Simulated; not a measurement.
Results of a calculation; reference values are marked as such.
All-electron atom: C2+ in [He] 2s1.5 2p0.5 (fractional occupations, a model configuration). Code: a radial shooting solver on a logarithmic mesh with Libxc functionals. Model: scalar-relativistic Kohn-Sham, r2SCAN, spin-polarised, spherical densities, finite nucleus; open shells are filled with parallel spins first; meta-GGA in the generalised Kohn-Sham scheme; Fermi nuclear charge, rms radius 2.4702 fm.

Normalised radial functions P(r) = r R(r), r in bohr:

r          1s up  1s down  2p down
0.00837   0.2213   0.2214   0.0006
0.009287  0.2442   0.2442   0.0007
0.01022   0.2673   0.2673   0.0008
0.01134   0.2946   0.2946   0.0010
0.01259   0.3244   0.3244   0.0013
0.01385   0.3544   0.3544   0.0015
0.01537   0.3896   0.3896   0.0019
0.01706   0.4280   0.4280   0.0023
0.01878   0.4662   0.4662   0.0028
0.02083   0.5109   0.5109   0.0034
0.02312   0.5592   0.5592   0.0041
0.02545   0.6070   0.6070   0.0050
0.02824   0.6623   0.6623   0.0061
0.03133   0.7214   0.7214   0.0074
0.03449   0.7792   0.7792   0.0089
0.03827   0.8452   0.8452   0.0108
0.04246   0.9146   0.9147   0.0131
0.04674   0.9814   0.9814   0.0157
0.05186   1.0562   1.0562   0.0190
0.05755   1.1330   1.1330   0.0231
0.06335   1.2049   1.2050   0.0275
0.07029   1.2830   1.2831   0.0332
0.07799   1.3602   1.3603   0.0399
0.08585   1.4294   1.4295   0.0473
0.09526   1.5006   1.5008   0.0567
0.1057    1.5660   1.5663   0.0678
0.1164    1.6197   1.6199   0.0797
0.1291    1.6684   1.6687   0.0948
0.1433    1.7051   1.7055   0.1122
0.1577    1.7265   1.7269   0.1308
0.175     1.7341   1.7346   0.1537
0.1942    1.7237   1.7242   0.1799
0.2137    1.6968   1.6974   0.2071
0.2371    1.6481   1.6488   0.2400
0.2631    1.5789   1.5796   0.2765
0.2896    1.4972   1.4979   0.3134
0.3214    1.3909   1.3916   0.3566
0.3566    1.2687   1.2692   0.4027
0.3925    1.1446   1.1450   0.4472
0.4356    1.0021   1.0024   0.4963
0.4833    0.8560   0.8562   0.5465
0.532     0.7225   0.7225   0.5950
0.5903    0.5844   0.5841   0.6474
0.655     0.4575   0.4572   0.6972
0.721     0.3538   0.3532   0.7389
0.8       0.2594   0.2569   0.7768
0.8877    0.1844   0.1789   0.8046
0.9771    0.1289   0.1235   0.8198
1.084     0.0832   0.0801   0.8239
1.203     0.0508   0.0490   0.8126
1.324     0.0304   0.0294   0.7875
1.469     0.0164   0.0158   0.7443
1.63      0.0082   0.0079   0.6856
1.795     0.0040   0.0038   0.6197
1.991     0.0017   0.0016   0.5388
2.21      0.0007   0.0006   0.4523
2.432     0.0003   0.0002   0.3718
2.699     0.0001   0.0001   0.2882
2.995     0.0000   0.0000   0.2126
3.297     0.0000   0.0000   0.1530
3.658     0.0000   0.0000   0.1014
4.059     0.0000   0.0000   0.0631
4.468     0.0000   0.0000   0.0384
4.957     0.0000   0.0000   0.0211

1s up: eigenvalue -312.52 eV, 0 radial nodes, <r> = 0.269 bohr, 90 % of the charge inside 0.482 bohr. 1s down: eigenvalue -311.69 eV, 0 radial nodes, <r> = 0.269 bohr, 90 % of the charge inside 0.482 bohr. 2p down (empty): eigenvalue -28.950 eV, 0 radial nodes, <r> = 1.37 bohr, 90 % of the charge inside 2.24 bohr.

Time and hardware: the calculation behind this took 0.12 s of wall time on one thread (processor not recorded).
